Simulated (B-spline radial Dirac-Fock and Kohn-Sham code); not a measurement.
## Elastic scattering of 300 eV electrons by neutral hassium

These are calculated numbers from a B-spline atomic structure program; the model is relativistic (Dirac) partial waves in the static field of the Dirac-Fock atom with Furness-McCarthy exchange, without polarisation or absorption potentials.

```tsv
θ (°)	dσ/dΩ (a₀²/sr)	Sherman function
0	109	0.000
0.5	109	0.000
1	108	0.000
2	104	0.000
4	90.2	0.000
8	51.6	-0.001
12	20.8	-0.007
16	5.56	-0.037
24	0.862	-0.110
32	2.24	0.062
45	0.537	0.324
60	0.355	-0.473
75	0.542	-0.314
90	0.225	0.251
105	0.193	0.472
120	0.0989	-0.459
135	0.533	-0.178
150	0.0678	-0.248
165	0.816	0.039
180	2.18	0.000
```

Problem. What integrated cross sections go with this distribution?

Solution. The total elastic cross section is 14.4 a₀², the first transport cross section 4.40 a₀² and the second, weighted with (3/2) sin²θ, 4.87 a₀². The mean deflection is ⟨1 − cos θ⟩ = 0.305, and 12 % of the collisions scatter beyond 90°.

On this grid of angles the cross section has minima near 24°, 60°, 120°, 150°, from interference among the few low partial waves with large phase shifts.
